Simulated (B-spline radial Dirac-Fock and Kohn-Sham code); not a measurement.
## Form factor and incoherent scattering function of No⁸⁴⁺

System: the No⁸⁴⁺ ion, configuration 1s2 2s2 2p6 3s2 3p6.

The computed values come from an atomic code on a B-spline grid: Dirac-Fock densities. f₀ is the Fourier transform of the spherical electron density, S the Waller-Hartree incoherent function, and s = sin θ/λ.

```
s (Å⁻¹)      f₀      S
      0  18.000  0.000
   0.07  17.994  0.007
   0.08  17.993  0.009
    0.1  17.988  0.013
   0.12  17.983  0.019
   0.15  17.974  0.030
   0.18  17.962  0.043
   0.22  17.944  0.065
   0.27  17.915  0.097
   0.33  17.873  0.145
    0.4  17.814  0.211
   0.48  17.734  0.302
   0.59  17.600  0.452
   0.71  17.425  0.646
   0.86  17.167  0.928
   1.05  16.781  1.340
   1.27  16.263  1.879
   1.54  15.541  2.600
   1.87  14.569  3.525
   2.27  13.326  4.642
   2.76  11.818  5.929
   3.35  10.173  7.305
   4.06   8.575  8.699
```

f₀ starts at the number of electrons, 18, and has fallen to half at s ≈ 3.87 Å⁻¹. The sum of ⟨r²⟩ over the electrons is 0.1588 bohr².
